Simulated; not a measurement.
Spin polarisation of the 6d1 shell in neutral actinium. Start: [Rn] 6d(up 0.5, down 0.5) 7s2; electrons of 6d are moved from spin down to spin up, other shells keep equal spins. Method: non-relativistic Kohn-Sham, PBE, spin-polarised, spherical densities, point nucleus; computed with a radial shooting solver on a logarithmic mesh with Libxc functionals.

moment (Bohr magnetons),E - E(0) (eV),e(6d up) (eV),e(6d down) (eV),7s down minus up (eV),6p down minus up (eV)
0,0.000,-3.646,-3.646,0.000,0.000
0.25,-0.007,-3.702,-3.586,0.062,0.096
0.5,-0.029,-3.756,-3.525,0.125,0.193
0.75,-0.065,-3.807,-3.460,0.187,0.289
1,-0.116,-3.856,-3.394,0.249,0.385

At moment 1 the spin-polarisation energy is -0.116 eV and the 6d exchange splitting 0.462 eV, that is 0.462 eV per Bohr magneton; E = -I m^2/4 would give I = 0.463 eV.

Timing: 5 timed runs behind this took 0.32 to 0.33 s of wall time each (median 0.33 s), on one thread (processor not recorded).
